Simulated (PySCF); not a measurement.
NICS in isomers of C7H9PS.

NICS = −σ at a ghost point: NICS(0) at the centroid of the ring atoms, NICS(1) 1 Å to either side along the normal of their mean plane, zz for the tensor component along that normal. Level: GIAO PBE0/pcSseg-1 (PySCF, non-relativistic, gas phase) on the PBE0-D3(BJ)/def2-SVP geometries, one conformer each. Atom numbers follow the mapped SMILES.

Question: Order these rings by mean NICS(1)zz, lowest (most negative) first (ppm).
A. ring P4–C6–C7–C8–C9 in `[CH:1]#[C:2][CH2:3][P:4]1(=[S:5])[CH2:6][CH:7]=[CH:8][CH2:9]1`
B. ring C3–C4–C5–C6–P8–C9 in `[CH3:1][S:2][c:3]1[cH:4][cH:5][c:6]([CH3:7])[p:8][cH:9]1`
C. ring C5–C6–C7–S8–C9 in `[CH3:1][CH2:2]/[CH:3]=[P:4]/[c:5]1[cH:6][cH:7][s:8][cH:9]1`

Answer: C (-27.0), B (-23.2), A (-3.8).

```json
{"SMILES": "CC/C=P/c1ccsc1", "ring": "5-membered ring with S; formal bonds all aromatic", "NICS(0)": "-12.4", "NICS(1)": "-11.5", "NICS(1)zz": "-27.0", "HOMA": "0.81", "rms pucker (Å)": "0.00", "ring atoms with four or more neighbours": "0"}
{"SMILES": "CSc1ccc(C)pc1", "ring": "6-membered ring with P; formal bonds all aromatic", "NICS(0)": "-6.9", "NICS(1)": "-9.7", "NICS(1)zz": "-23.2", "HOMA": "0.91", "rms pucker (Å)": "0.00", "ring atoms with four or more neighbours": "0"}
{"SMILES": "C#CCP1(=S)CC=CC1", "ring": "5-membered ring with P; formal bonds 1 double, 4 single", "NICS(0)": "-3.3", "NICS(1)": "-3.4", "NICS(1)zz": "-3.8", "HOMA": "–", "rms pucker (Å)": "0.03", "ring atoms with four or more neighbours": "3"}
```

NICS(0) gives the same order. The isotropic NICS(1) gives the same order. HOMA uses Krygowski's 1993 parameters; it is left out where a ring has a four-coordinate atom, a triple bond, no multiple bond or a kind of bond without parameters. NICS(1) and NICS(1)zz are means over the two faces.

Run times: 3 timed runs behind this (PBE0/pcSseg-1 NMR shielding; inputs of 18 atoms) took 29 to 49 s of wall time each, on one thread of various AMD EPYC, Arm Neoverse and Intel Xeon processors. The machines were shared, so the times are rough.
